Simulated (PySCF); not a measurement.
[Dy(Cp)]2+ at several levels of theory

Computed with PySCF 2.14.0 (density fitting, no spin-orbit coupling) at the geometry relaxed with PBE0:

```xyz
11
[Dy(Cp)]2+ (singlet in the valence; each metal's 4f electrons, 9 of them, lie in its core potential, out of spins and levels)
Dy    0.0000    0.0000   -0.5745
C     1.2108    0.0000    1.6163
C     0.3741    1.1515    1.6163
C    -0.9795    0.7117    1.6163
C    -0.9795   -0.7117    1.6163
C     0.3741   -1.1515    1.6163
H     2.3054    0.0000    1.6601
H     0.7124    2.1926    1.6601
H    -1.8651    1.3551    1.6601
H    -1.8651   -1.3551    1.6601
H     0.7124   -2.1926    1.6601
```

```csv
level,basis,state,HOMO (eV),gap (eV),charge on Dy1 (e),population of f-type functions on Dy1 (polarisation alone where 4f lies in the core),dipole about the centre of mass (D),largest force component (eV/Å)
PBE0,"Dy lcecp-1-SVP with ECP55, C def2-SVP, H def2-SVP",singlet,-17.18,4.94,1.49,0.03,2.60,0.00
BP86,the same,singlet,-16.31,3.06,1.39,0.03,2.16,0.39
PBE0,"Dy lcecp-1-TZVP with ECP55, C def2-TZVP, H def2-TZVP",singlet,-17.01,4.92,1.69,0.03,2.46,0.35
```

In the lcecp rows the 4f levels are missing from HOMO and gap, and the state counts the valence alone.

Charges are Mulliken's, which hang on the basis. The relaxation used the grid (50, 194), these runs (75, 302) or, all-electron (x2c bases, spin-free X2C Hamiltonian), (99, 590).

**Question.** What does B3LYP with Dy lcecp-1-SVP with ECP55, C def2-SVP, H def2-SVP give here?

**Answer.** state singlet, HOMO (eV) -16.91, gap (eV) 4.38, charge on Dy1 (e) 1.42, population of f-type functions on Dy1 (polarisation alone where 4f lies in the core) 0.03, dipole about the centre of mass (D) 2.47, largest force component (eV/Å) 0.54. Time: 7.8 s on 2 threads of Arm Neoverse V2 (shared host), from an already converged density.

In the first row's basis the gap widens with exact exchange: 3.1 eV for BP86 (none); 4.4 to 4.9 eV for B3LYP, PBE0 (a fixed share).

An lcecp potential fixes the number of 4f electrons, so in runs with it no electron can move into or out of that shell.
